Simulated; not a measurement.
Results of a calculation; reference values are marked as such.
Task: All-electron atom: Ra3+ in [Hg] 6p5. Level of theory: Dirac Kohn-Sham, BLYP, spin-unpolarised, spherical densities, point nucleus; open shells fill j = l - 1/2 first (a radial shooting solver on a logarithmic mesh with Libxc functionals). Some entries of the table are withheld. Estimate them.

orbital  occ.  eigenvalue (hartree)  r(max) (bohr)  <r^2> (bohr^2)
1s1/2       2             -3824.005       0.008768       0.0002958
2s1/2       2             -702.7393        0.05186        0.004392
2p1/2       2             -676.5401        0.03742        0.003055
2p3/2       4             -563.4445        0.04585        0.004226
3s1/2       2             -174.9320         0.1461         0.02841
3p1/2       2             -163.0731         0.1356         0.02565
3p3/2       4             -137.3285         0.1525         0.03185
3d3/2       4             -118.2980            (1)         0.02404
3d5/2       6             -112.9621            (2)         0.02571
4s1/2       2             -43.56407         0.3263          0.1334
4p1/2       2                   (3)            (4)          0.1340
4p3/2       4                   (5)            (6)          0.1629
4d3/2       4             -23.29832         0.3450          0.1647
4d5/2       6             -22.08149         0.3547          0.1742
4f5/2       6             -11.01895         0.3058          0.1749
4f7/2       8             -10.71642         0.3102          0.1799
5s1/2       2              -9.75065         0.6893          0.5991
5p1/2       2                   (7)         0.7138          0.6623
5p3/2       4                   (8)         0.7866          0.8097
5d3/2       4                   (9)         0.8675           1.088
5d5/2       6                  (10)         0.8928           1.157
6s1/2       2              -2.12255          1.510           3.035
6p1/2       2              -1.58849          1.666            (11)
6p3/2       3              -1.35981          1.857            (12)
7s1/2       0              -0.73021          3.404           14.34
5f5/2       0              -0.67215          1.354           4.490
5f7/2       0              -0.65837          1.387           4.701

Result: 
(1) 3d3/2 r(max) (bohr): 0.1177
(2) 3d5/2 r(max) (bohr): 0.1222
(3) 4p1/2 eigenvalue (hartree): -38.30399
(4) 4p1/2 r(max) (bohr): 0.3228
(5) 4p3/2 eigenvalue (hartree): -31.74877
(6) 4p3/2 r(max) (bohr): 0.3561
(7) 5p1/2 eigenvalue (hartree): -7.79570
(8) 5p3/2 eigenvalue (hartree): -6.35449
(9) 5d3/2 eigenvalue (hartree): -3.52445
(10) 5d5/2 eigenvalue (hartree): -3.31957
(11) 6p1/2 <r^2> (bohr^2): 3.848
(12) 6p3/2 <r^2> (bohr^2): 4.781

Run time: the run behind this took 0.2 s of wall time on one thread (processor not recorded).
